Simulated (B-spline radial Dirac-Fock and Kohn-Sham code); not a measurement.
Widths and yields of inner-shell holes in Sg⁺

System: Sg⁺, configuration [Rn] 5f14 6d3 7s2 (predicted ground configuration).

Level of theory: independent-particle rates on relativistic LDA orbitals of the hole state (multipoles up to L = 3, Coulomb Auger matrix elements, transition energies from Dirac-Fock); a radial B-spline solver.

Partial widths are in eV. Coster-Kronig decay leaves a hole in the same principal shell; its rates are the weakest part of the model, often 1.5 to 2.5 times too large and more for N holes. Holes without an open Auger channel, or with an unreliable SCF state, are not listed.

| hole | radiative | Auger | Coster-Kronig | total | fluorescence yield | lifetime (fs) |
| --- | --- | --- | --- | --- | --- | --- |
| K | 159 | 2.82 | 0 | 162 | 0.983 | 0.00407 |
| L1 | 5.23 | 2.47 | 11.3 | 19.0 | 0.275 | 0.0346 |
| L2 | 8.59 | 3.18 | 2.50 | 14.3 | 0.602 | 0.0461 |
| L3 | 6.92 | 5.44 | 0 | 12.4 | 0.560 | 0.0533 |
| M1 | 0.294 | 2.02 | 19.3 | 21.6 | 0.0136 | 0.0305 |
| M2 | 0.291 | 2.09 | 15.0 | 17.4 | 0.0168 | 0.0379 |
| M3 | 0.329 | 3.35 | 10.0 | 13.7 | 0.0240 | 0.0481 |
| M4 | 0.468 | 4.65 | 0.603 | 5.72 | 0.0817 | 0.115 |
| M5 | 0.422 | 5.05 | 0 | 5.48 | 0.0771 | 0.120 |
| N1 | 0.0232 | 0.760 | 13.4 | 14.2 | 0.00164 | 0.0464 |
| N2 | 0.0265 | 0.804 | 13.5 | 14.4 | 0.00185 | 0.0458 |
| N3 | 0.0168 | 0.962 | 9.80 | 10.8 | 0.00156 | 0.0611 |
| N4 | 0.0124 | 1.14 | 5.79 | 6.94 | 0.00178 | 0.0949 |
| N5 | 0.00977 | 1.31 | 5.43 | 6.74 | 0.00145 | 0.0976 |
| N6 | 0.000440 | 1.21 | 0 | 1.22 | 0.000362 | 0.542 |
| N7 | 0.000380 | 1.29 | 0 | 1.29 | 0.000295 | 0.511 |

Values without a named source are computed, but for edge energies of neutral atoms, which are taken from tables.
